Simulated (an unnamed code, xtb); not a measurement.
One start relaxed at several levels (xtb for GFN2-xTB, else the unnamed code in def2-TZVP with def2 ECPs; no orbitals frozen; the unnamed code runs restricted): YH3, start shape: pyramidal, angles summing to 284°.

```xyz
4

Y      0.2751     0.5832     0.6139
H     -0.1920     1.2032    -1.4875
H     -1.6039    -0.6098     0.8677
H      1.5208    -1.1767     0.0059
```
Charge 0, spin multiplicity 1.

Bonds are judged by distance (1.2 times the sum of covalent radii, 1.32 for bridging hydrogen, 1.5 where pieces are held stiffly; atoms across a flat four-ring of two O, N, S or halogen bridges, and doubly bridged s-block atoms, are not joined).

```
level     first stationary point  lowering from it (kcal/mol)              final structure  point group  Y–H bonds (Å)  lowest mode (cm⁻¹)  rough cost (core-s, shared machine)
--------  ----------------------  ---------------------------  ---------------------------  -----------  -------------  ------------------  -----------------------------------
GFN2-xTB                 minimum                          0.0  same bonds, trigonal planar          D3h          1.879                 323                                    -
HF                       minimum                          0.0  same bonds, trigonal planar          D3h          2.022                 208                                   10
MP2                      minimum                          0.0  same bonds, trigonal planar          D3h          1.993                 116                                   10
CCSD(T)                  minimum                          0.0  same bonds, trigonal planar          D3h          2.000                  98                                   90
```

CCSD(T): Frozen orbitals beyond the core potentials: 0.
